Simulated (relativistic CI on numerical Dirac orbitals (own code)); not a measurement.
# One change at a time: Og CXVII

Base calculation: Dirac-Coulomb-Breit CI, separate exchange-only KLI orbitals for each configuration, a model potential for QED, unscaled Slater integrals.

Configuration list: 1s², 1s2s, 1s2p, 1s3s, 1s3p, 1s3d, 1s4s, 1s4p, 1s4d, 1s4f, 1s5s, 1s5p, 1s5d, 1s5f, 1s5g, 1s6s, 1s6p, 1s6d, 2s². Levels of other configurations are missing.

Variants: (1) Breit term removed; (2) QED terms removed. Shifts of the energy above 1s² ¹S0, in eV, for the lowest level and the first level of each name with at least 55 % of one term (blank where a level changes its place among those of its configuration and J or its character, or is not in the variant):

```tsv
Level	Base	Δ(1)	Δ(2)
1s² ¹S0	0	0	0
1s2p ³P°1	177678	+819	+541
1s2s ³S1	177911	+819	+464
1s2p ³P°0	178062	+396	+541
1s2s ¹S0	178506	+616	+464
1s2p ³P°2	194265	+801	+562
1s2p ¹P°1	194343	+773	+562
1s3p ³P°1	216141	+817	+585
1s3s ³S1	216223	+817	+561
1s3p ³P°0	216233	+717	+585
1s3s ¹S0	216376	+762	+560
1s3d ³D2	221073	+822	+597
1s3p ³P°2	221075	+812	+587
1s3d ³D1	221090	+805	+597
```

At this charge energies of transitions that change n are usually good to better than 1 %, and those within a shell (Δn = 0) to a few per cent.

Ionisation energy from the two ground configurations alone: base 243166 eV; Breit term removed 243985 eV; QED terms removed 243766 eV.

LS names give the leading component of a level, which can be under half, so a name can repeat, a term be missing and a line seem to break the LS rules.

Run times: 3 timed runs behind this took 0.33 to 3 s of wall time each, on one thread (processor not recorded).
